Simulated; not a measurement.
A nudged elastic band was laid between two geometries of F3HOTi + H2 (8 atoms, charge 0, multiplicity 1).

The calculation used RKS PBE-D4/def2-SVP.

```
movable images  : 7
climbing image  : yes
spring          : 5.0 eV/Å²
optimiser       : quadratic models (default)
start path      : through a guess of the saddle point
force threshold : 0.05 eV/Å
iteration limit : 60
end points      : relaxed
```

Initial state:

```xyz
8
Properties=species:S:1:pos:R:3
Ti -0.209 0.381 -0.135
O -0.068 0.130 1.621
H -0.667 -0.161 2.331
F 1.384 0.685 -0.793
F -1.266 1.742 -0.454
F -0.928 -1.032 -0.879
H 1.477 -2.770 1.772
H 1.209 -2.051 1.829
```

Final state:

```xyz
8
Properties=species:S:1:pos:R:3
Ti 0.028 -0.381 -0.165
O 0.576 -0.060 2.010
H -0.250 0.274 2.415
F 1.473 0.514 -0.571
F -1.396 0.494 0.425
F -0.524 -1.022 -1.694
H 0.315 -1.946 0.479
H 0.711 -0.949 2.393
```

Question: Which bonds break or form, and what moves?

Answer: Bonds broken: H7–H8. Bonds formed: Ti1–H7, O2–H8. F3HOTi + H2 becomes F3H3OTi.

Question: What energy profile does the band end with?

Answer: It converged. The highest image is number 6 of 0 to 8, 131.0 kJ/mol above the first end and 40.4 kJ/mol above the last; the last end lies 90.7 kJ/mol above the first. A vibrational analysis at the climbing image gives one clearly imaginary mode, 989i cm⁻¹: a first-order saddle point. The orbitals stay closed-shell, which can raise the energy where a bond breaks towards radicals; this wasn't checked here.

| image | path coordinate (Å) | energy (kJ/mol) | H7–H8 (Å) | Ti1–H7 (Å) | O2–H8 (Å) |
| --- | --- | --- | --- | --- | --- |
| 0 | 0.00 | 0.0 | 0.77 | 4.05 | 2.54 |
| 1 | 0.57 | 0.5 | 0.77 | 3.70 | 2.60 |
| 2 | 1.14 | 0.8 | 0.77 | 3.35 | 2.85 |
| 3 | 1.72 | 4.9 | 0.77 | 3.07 | 2.42 |
| 4 | 2.29 | 25.8 | 0.77 | 2.63 | 2.08 |
| 5 | 2.86 | 71.7 | 0.80 | 2.22 | 1.75 |
| 6 | 3.43 | 131.0 | 1.03 | 1.94 | 1.23 |
| 7 | 4.07 | 99.2 | 1.61 | 1.76 | 1.00 |
| 8 | 4.71 | 90.7 | 2.19 | 1.72 | 0.98 |

Question: What is the geometry of the highest image?

Answer: 
```xyz
8
Properties=species:S:1:pos:R:3
Ti 0.126 -0.209 0.002
O 0.396 -0.073 2.016
H -0.410 0.170 2.516
F 1.548 0.539 -0.662
F -1.222 0.907 0.152
F -0.535 -1.266 -1.230
H 0.554 -1.896 0.849
H 0.477 -1.248 1.651
```

Question: What are the harmonic wavenumbers there?

Answer: 989i, 79, 192, 198, 227, 241, 298, 509, 539, 598, 730, 777, 819, 935, 1322, 1679, 1774, 3692 cm⁻¹.

The run took 3.7 min on 2 threads of Arm Neoverse V1, with other jobs on the host, peak memory 0.15 GiB.
